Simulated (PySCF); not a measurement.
**Correlation energy of Po⁵⁰⁺ (polonium, charge +50)**

[Ar] 3d10 4s2 4p4, high-spin 3P determinant. Calculation: PySCF 2.14, in an uncontracted even-tempered set (17 s from 6.1 bohr⁻², ratio 2.5; 11 p from 8 bohr⁻², ratio 2.5; 8 d from 14 bohr⁻², ratio 2.5; 4 f from 42 bohr⁻², ratio 2.7; 4 g from 62 bohr⁻², ratio 2.7); no relativity, point nucleus. Frozen: [Ne]; 24 electrons correlated; the 26 highest virtual orbitals of each spin left out.

MP2 pair energies summed by pair of shells (mhartree):

```
 pair   energy  share (%)
3d-3d  -404.42       34.3
3p-3d  -198.84       16.9
3d-4p  -126.03       10.7
4p-4p  -110.51        9.4
4s-4p   -92.22        7.8
3p-3p   -52.50        4.5
3d-4s   -47.89        4.1
3s-3d   -40.87        3.5
3p-4p   -36.15        3.1
3s-3p   -23.89        2.0
3p-4s   -18.23        1.5
4s-4s   -12.47        1.1
3s-4p    -7.70        0.7
3s-3s    -4.18        0.4
3s-4s    -3.61        0.3
```

Total MP2 correlation energy: -1179.5 mhartree.

At this charge a non-relativistic calculation is a model, useful for the Z dependence of the correlation energy.

Spin-orbit coupling is strong in this species, so the high-spin LS determinant is a model state.
